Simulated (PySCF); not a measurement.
C4H4F2O2, SMILES FC(C1OC(O1)=C)F. Atoms are numbered in the order given.

```xyz
12

C      2.9620    -0.3945     0.0000
C      1.6935    -0.0094     0.0000
O      0.8067     0.2651    -1.0189
C     -0.1398     0.5661     0.0000
C     -1.3354    -0.3723     0.0000
F     -2.0802    -0.1149    -1.0995
F     -2.0802    -0.1149     1.0995
O      0.8067     0.2651     1.0189
H      3.4773    -0.5507     0.9464
H      3.4773    -0.5507    -0.9464
H     -0.4737     1.6195     0.0000
H     -1.0273    -1.4318     0.0000
```

Coordinates come from a B3LYP-D3(BJ)/def2-SVP optimisation. This is a generated structure with no PubChem entry under its InChIKey; it may be hypothetical. The values are those of a single conformer.

The numbers are results of TDA-PBE/def2-SVPD (PySCF 2.14.0), not measurements.

Vertical excitations. Isolated molecule, no solvent. State labels are in the subgroup Cs.

```tsv
state	symmetry	energy (eV)	λ (nm)	f	main pairs
S1	A"	5.07	245	0.000	HOMO→LUMO 100 %
S2	A'	5.90	210	0.013	HOMO→LUMO+2 91 %
S3	A'	5.94	209	0.021	HOMO→LUMO+3 93 %
S4	A'	6.28	198	0.015	HOMO→LUMO+4 99 %
S5	A'	6.92	179	0.010	HOMO→LUMO+5 98 %
S6	A'	7.24	171	0.500	HOMO→LUMO+1 71 %
T1	A'	4.65	267	0	HOMO→LUMO+1 98 %
T2	A"	4.88	254	0	HOMO→LUMO 100 %
```
Triplets are in the Tamm–Dancoff approximation.
